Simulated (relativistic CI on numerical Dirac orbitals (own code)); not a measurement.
Ra II: computed level list

Method of calculation: Dirac-Coulomb-Breit CI, KLI orbitals optimised for each configuration, QED by a radiative potential, valence Slater integrals scaled by 0.85, configuration energies shifted to the measured levels that pair with them (semi-empirical) (own radial code, finite nucleus).

CI space (outside the closed core [Rn]): 7s, 6d, 7p, 8s, 7d, 5f, 8p, 9s, 7f, 8d, 9p, 6f, 9d, 5g. Levels of other configurations are missing.

The lowest level is 7s 2S_1/2, with 100 % of that term; Hund's rules for 7s give 2S with J = 1/2, in agreement.

| No. | Configuration | Term | J | E (cm⁻¹) | % | Landé g | jj configuration (%) |
| --- | --- | --- | --- | --- | --- | --- | --- |
| 1 | 7s | 2S | 1/2 | 0.0 | 100 | 2.002 | 7s (100) |
| 2 | 6d | 2D | 3/2 | 12563.1 | 100 | 0.799 | 6d3/2 (100) |
| 3 | 6d | 2D | 5/2 | 13264.4 | 100 | 1.200 | 6d5/2 (100) |
| 4 | 7p | 2P° | 1/2 | 21823.6 | 100 | 0.666 | 7p1/2 (100) |
| 5 | 7p | 2P° | 3/2 | 25736.5 | 100 | 1.334 | 7p3/2 (100) |
| 6 | 8s | 2S | 1/2 | 43405.0 | 100 | 2.002 | 8s (100) |
| 7 | 7d | 2D | 3/2 | 48804.4 | 100 | 0.800 | 7d3/2 (100) |
| 8 | 5f | 2F° | 7/2 | 49083.6 | 100 | 1.143 | 5f7/2 (100) |
| 9 | 5f | 2F° | 5/2 | 49176.7 | 98 | 0.857 | 5f5/2 (98) |
| 10 | 7d | 2D | 5/2 | 49180.1 | 100 | 1.200 | 7d5/2 (100) |
| 11 | 8p | 2P° | 1/2 | 50778.9 | 100 | 0.666 | 8p1/2 (100) |
| 12 | 8p | 2P° | 3/2 | 52219.2 | 100 | 1.334 | 8p3/2 (100) |
| 13 | 9s | 2S | 1/2 | 59165.2 | 100 | 2.002 | 9s (100) |
| 14 | 8d‡ | 2D | 3/2 | 61597.8 | 100 | 0.800 | 8d3/2 (100) |
| 15 | 8d‡ | 2D | 5/2 | 61816.3 | 100 | 1.200 | 8d5/2 (100) |
| 16 | 6f‡ | 2F° | 7/2 | 62146.0 | 96 | 1.143 | 6f7/2 (96) |
| 17 | 9p‡ | 2P° | 1/2 | 62747.3 | 100 | 0.666 | 9p1/2 (100) |
| 18 | 6f‡ | 2F° | 5/2 | 62798.7 | 98 | 0.857 | 6f5/2 (98) |
| 19 | 9p‡ | 2P° | 3/2 | 63435.4 | 100 | 1.334 | 9p3/2 (100) |
| 20 | 5g‡ | 2G | 9/2 | 65359.6 | 100 | 1.111 | 5g9/2 (100) |
| 21 | 5g‡ | 2G | 7/2 | 65360.1 | 100 | 0.889 | 5g7/2 (100) |
| 22 | 7f‡ | 2F° | 7/2 | 68246.3 | 96 | 1.143 | 7f7/2 (96) |
| 23 | 9d‡ | 2D | 3/2 | 68388.7 | 100 | 0.800 | 9d3/2 (100) |
| 24 | 9d‡ | 2D | 5/2 | 68513.9 | 100 | 1.200 | 9d5/2 (100) |
| 25 | 7f‡ | 2F° | 5/2 | 68546.4 | 98 | 0.857 | 7f5/2 (98) |

Energies count from the lowest computed level; ° marks odd parity. Filled j subshells are mostly left out of the jj labels. ‡ marks configurations that were not tied to measured data.

The mean weight of the leading LS term, summed over parents, in these 25 levels is 99 %, and that of the leading jj configuration (from the same eigenvectors) 99 %.

Configurations whose levels could be paired with our table of measured levels were shifted onto them, all but the ground configuration, by the median error of their levels; single terms can still be off by 1,000 to 2,000 cm⁻¹ or more, and rates follow the energies as ν³ (E1, M1) or ν⁵ (E2). The others borrow a shift and can be off by several thousand cm⁻¹ or more. The fine structure of a lone outer electron comes out too small, for d and f at times inverted, and misplaced configurations move strength between like terms. 12 of the 12 excited levels that our extract of the measured tables holds in this range could be paired (the sources list more); they are missed by 229 cm⁻¹ on average and 479 at most, after the shifts were fitted to these levels, and levels without a partner can miss by more.

Time and hardware: the run behind this needed 3.3 s of wall time on one thread (processor not recorded).
